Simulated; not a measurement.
A further run on [Cr(C6H5Me)2]+ (C₁₄H₁₆Cr⁺).

```yaml
crystal:
  periodic: [false, false, false]
  atoms:
    - {symbol: Cr, position_ang: [0.193213, 0.017765, 0.000760]}
    - {symbol: C, position_ang: [-0.350448, 1.340673, 1.630353]}
    - {symbol: C, position_ang: [-0.905994, 2.735925, 1.653977]}
    - {symbol: C, position_ang: [-1.218136, 0.199528, 1.596624]}
    - {symbol: C, position_ang: [-0.692794, -1.128893, 1.574722]}
    - {symbol: C, position_ang: [0.717192, -1.339855, 1.575252]}
    - {symbol: C, position_ang: [1.596529, -0.215728, 1.597634]}
    - {symbol: C, position_ang: [1.064276, 1.109004, 1.623512]}
    - {symbol: H, position_ang: [-1.039232, 3.061485, 2.707993]}
    - {symbol: H, position_ang: [-0.223319, 3.460243, 1.169841]}
    - {symbol: H, position_ang: [-1.896590, 2.794509, 1.163732]}
    - {symbol: H, position_ang: [-2.304724, 0.352873, 1.525831]}
    - {symbol: H, position_ang: [-1.376637, -1.985153, 1.489041]}
    - {symbol: H, position_ang: [1.123526, -2.357567, 1.491934]}
    - {symbol: H, position_ang: [2.682961, -0.366351, 1.528136]}
    - {symbol: H, position_ang: [1.748978, 1.968225, 1.575202]}
    - {symbol: C, position_ang: [-0.086887, -1.381121, -1.632008]}
    - {symbol: C, position_ang: [-0.377731, -2.854415, -1.659000]}
    - {symbol: C, position_ang: [-1.149158, -0.418198, -1.605320]}
    - {symbol: C, position_ang: [-0.876193, 0.983945, -1.580439]}
    - {symbol: C, position_ang: [0.471266, 1.449566, -1.570611]}
    - {symbol: C, position_ang: [1.541762, 0.505511, -1.585808]}
    - {symbol: C, position_ang: [1.261351, -0.894273, -1.614942]}
    - {symbol: H, position_ang: [-0.451040, -3.196070, -2.713801]}
    - {symbol: H, position_ang: [0.426727, -3.442816, -1.177673]}
    - {symbol: H, position_ang: [-1.340113, -3.094589, -1.167856]}
    - {symbol: H, position_ang: [-2.189780, -0.768001, -1.542439]}
    - {symbol: H, position_ang: [-1.705906, 1.700411, -1.500307]}
    - {symbol: H, position_ang: [0.683750, 2.524408, -1.484915]}
    - {symbol: H, position_ang: [2.581685, 0.852516, -1.508332]}
    - {symbol: H, position_ang: [2.091476, -1.613578, -1.561104]}
basis:
  gaussian: {orbitals: cc-pVDZ}
total_charge: 1
magnetization: {spin_polarized: true, initial_magnetization: 1}
hamiltonian: {xc: {name: HF}}
correlation: {method: mp2}
scf: {lower_state_search: light}
output: {forces: true}
```

```sh
$ dft run in.yaml --threads 2 --pin off --events-out ev --progress --plain --max-ram 22528MiB --backend cuda --devices 0, --max-vram 18GiB
```

It prints (some lines left out):

```
Functional definition: HF
3008 factors; integrals over basis functions are off by at most 1.1e-3 eV
mean field evaluation 1: about -43047.3209 eV, gradient 5.3e1 eV
mean field evaluation 2: about -43047.8270 eV, gradient 5.3e1 eV
mean field evaluation 4: about -43060.5079 eV, gradient 2.5e1 eV
mean field evaluation 8: about -43062.8930 eV, gradient 1.2e0 eV
mean field evaluation 16: about -43063.2462 eV, gradient 6.2e-3 eV
mean field evaluation 32: about -43063.2177 eV, gradient 3.8e-1 eV
mean field evaluation 64: about -43063.2394 eV, gradient 3.0e-1 eV
mean field evaluation 96: about -43062.9267 eV, gradient 7.4e-1 eV
mean field evaluation 128: about -43058.3622 eV, gradient 9.3e0 eV
mean field evaluation 160: about -43063.2462 eV, gradient 2.7e-2 eV
mean field -43063.24622926 eV, -1582.5451096086 hartree, gradient 2.6e-6 eV, S^2 1.510276; 11 other end points of the search recorded, 0 dependent functions left out
19 core orbitals not correlated: weight in the atoms' cores, before any rotation towards them, 1.000 or more for the frozen orbitals, at most 0.000 for the correlated occupied ones
reference -43063.24622926 eV, -1582.5451096086 hartree; 43, 42 occupied and 257, 258 virtual orbitals, 3008 factors
second order -65.83882509 eV of doubles, -0.00000000 eV of singles
Total energy: -43129.08505435 eV, -1584.9646418036 hartree
Atom 0 at     0.193213     0.017765     0.000760 Å, force     0.386069     0.034573     0.001485 eV/Å
Atom 1 at    -0.350448     1.340673     1.630353 Å, force     0.483419    -0.467503    -1.734673 eV/Å
Atom 2 at    -0.905994     2.735925     1.653977 Å, force    -0.153679     0.374494     0.202376 eV/Å
Atom 3 at    -1.218136     0.199528     1.596624 Å, force     0.214122    -1.274963     0.787841 eV/Å
Atom 4 at    -0.692794    -1.128893     1.574722 Å, force    -0.957637     1.256185    -1.278600 eV/Å
Atom 5 at     0.717192    -1.339855     1.575252 Å, force     1.104155     0.490567     0.004238 eV/Å
Atom 6 at     1.596529    -0.215728     1.597634 Å, force    -0.722671    -0.096634    -1.037421 eV/Å
Atom 7 at     1.064276     1.109004     1.623512 Å, force    -0.159079    -0.276965     0.437745 eV/Å
Atom 8 at    -1.039232     3.061485     2.707993 Å, force     0.024902    -0.033258    -0.234248 eV/Å
Atom 9 at    -0.223319     3.460243     1.169841 Å, force    -0.112462    -0.129313     0.027616 eV/Å
Atom 10 at    -1.896590     2.794509     1.163732 Å, force     0.175609    -0.018987     0.028917 eV/Å
Atom 11 at    -2.304724     0.352873     1.525831 Å, force     0.124298    -0.037239    -0.019956 eV/Å
Atom 12 at    -1.376637    -1.985153     1.489041 Å, force     0.092303     0.160932    -0.003607 eV/Å
Atom 13 at     1.123526    -2.357567     1.491934 Å, force    -0.037240     0.152842     0.005278 eV/Å
Atom 14 at     2.682961    -0.366351     1.528136 Å, force    -0.175990     0.023740    -0.023680 eV/Å
Atom 15 at     1.748978     1.968225     1.575202 Å, force    -0.083368    -0.111446    -0.026043 eV/Å
Atom 16 at    -0.086887    -1.381121    -1.632008 Å, force     0.358395     0.556592     1.741700 eV/Å
Atom 17 at    -0.377731    -2.854415    -1.659000 Å, force    -0.085469    -0.396048    -0.202966 eV/Å
Atom 18 at    -1.149158    -0.418198    -1.605320 Å, force    -0.008894     1.273788    -0.797923 eV/Å
Atom 19 at    -0.876193     0.983945    -1.580439 Å, force    -0.719970    -1.404201     1.285202 eV/Å
Atom 20 at     0.471266     1.449566    -1.570611 Å, force     1.184352    -0.284610    -0.006131 eV/Å
Atom 21 at     1.541762     0.505511    -1.585808 Å, force    -0.745038    -0.032547     1.037248 eV/Å
Atom 22 at     1.261351    -0.894273    -1.614942 Å, force    -0.196491     0.246307    -0.439633 eV/Å
Atom 23 at    -0.451040    -3.196070    -2.713801 Å, force     0.020970     0.036504     0.234633 eV/Å
Atom 24 at     0.426727    -3.442816    -1.177673 Å, force    -0.134638     0.107192    -0.026776 eV/Å
Atom 25 at    -1.340113    -3.094589    -1.167856 Å, force     0.168861     0.050517    -0.029638 eV/Å
Atom 26 at    -2.189780    -0.768001    -1.542439 Å, force     0.115149     0.058929     0.020742 eV/Å
Atom 27 at    -1.705906     1.700411    -1.500307 Å, force     0.120415    -0.141357     0.004266 eV/Å
Atom 28 at     0.683750     2.524408    -1.484915 Å, force    -0.008611    -0.156787    -0.005528 eV/Å
Atom 29 at     2.581685     0.852516    -1.508332 Å, force    -0.169042    -0.055563     0.022290 eV/Å
Atom 30 at     2.091476    -1.613578    -1.561104 Å, force    -0.102737     0.094258     0.025246 eV/Å
Dipole moment:     0.023902     0.002125     0.000298 e Å
```

It took 26 s on 2 threads of AMD EPYC 7R13 on a shared host and a share (18 GiB) of an NVIDIA H100 80GB HBM3, peak host memory 2.4 GiB.

Correlated methods freeze 19 core orbitals; core or outer-core shells of Cr are correlated, in sets that lack core-valence functions. The charge 1 doublet is spin-contaminated (final ⟨S²⟩ up to 1.51, 0.75 for a pure state).

The dipole of an ion depends on the origin.
